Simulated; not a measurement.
The protactinium ion Pa5+, configuration [Rn]. Calculated with a radial shooting solver on a logarithmic mesh with Libxc functionals: scalar-relativistic Kohn-Sham, PBEsol, spin-polarised, spherical densities, finite nucleus; Fermi nuclear charge, rms radius 5.6995 fm.

Unscreened Slater integrals over Kohn-Sham orbitals (eV). They are taken over the spin-up orbitals.

integral     value
F0(6p,6p)   14.286
F2(6p,6p)   7.8932
F0(6p,6s)   15.344
G1(6p,6s)   9.7816
F0(6p,5d)   17.207
F2(6p,5d)   6.0524
G1(6p,5d)   1.8507
G3(6p,5d)   1.7798
F0(6p,5p)   17.611
F2(6p,5p)   5.2511
G0(6p,5p)  0.92937
G2(6p,5p)   1.2858
F0(6s,6s)   16.832
F0(6s,5d)   19.673
G2(6s,5d)   3.5109
F0(6s,5p)   20.258
G1(6s,5p)   1.8371
F0(5d,5d)   27.243
F2(5d,5d)   14.472
F4(5d,5d)   9.8618
F0(5d,5p)   29.247
F2(5d,5p)   15.302
G1(5d,5p)   19.069
G3(5d,5p)   12.032
F0(5p,5p)   31.902
F2(5p,5p)   17.233

Cost: the run behind this took 0.27 s (wall time) on one thread (processor not recorded).
